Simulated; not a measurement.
All-electron atom: Fr62+ in [Ar] 3d7.

Calculated with a radial shooting solver on a logarithmic mesh with Libxc functionals: scalar-relativistic Kohn-Sham, exchange-only LDA, spin-polarised, spherical densities, point nucleus; open shells are filled with parallel spins first (spin-orbit coupling, left out, can overturn this in heavy ions).

Energy parts (eV):
total: -560296.24
kinetic: 658433.40
electron-nucleus: -1289480.20
Hartree: 77645.53
exchange: -6894.97

Orbitals (lengths in bohr, moments of r in powers of bohr; <r^-3> diverges for s and p1/2; r(max) is where P^2 peaks; r(90%) holds 90 % of the orbital's charge):
orbital  occ.  eigenvalue (eV)  <r^-3>  r(90%)    r(max)      <r^2>
1s up       1        -105553.0       -  0.0272  0.008948  0.0003053
1s down     1        -105552.4       -  0.0272  0.008948  0.0003053
2s up       1        -22661.60       -  0.0965   0.05244   0.004563
2s down     1        -22644.98       -  0.0965   0.05242   0.004559
2p up       3        -19802.94   37890  0.0929   0.04417   0.003965
2p down     3        -19788.75   37940  0.0929   0.04414   0.003960
3s up       1        -8360.023       -   0.227    0.1455    0.02757
3s down     1        -8340.567       -   0.227    0.1456    0.02762
3p up       3        -7541.850    9814   0.233    0.1460    0.02842
3p down     3        -7522.782    9782   0.233    0.1461    0.02848
3d up       5        -6844.868    1160   0.215    0.1178    0.02289
3d down     2        -6821.589    1158   0.216    0.1179    0.02296

The highest occupied level is 3d down at -6821.6 eV. Spin moment in Bohr magnetons: 3. Summed over all electrons, <r^2> = 0.4198 bohr^2, which gives a Langevin (diamagnetic) susceptibility term of -0.332 x 10^-6 cm^3/mol.

Cost: the run behind this took 0.14 s (wall time) on one thread (processor not recorded).
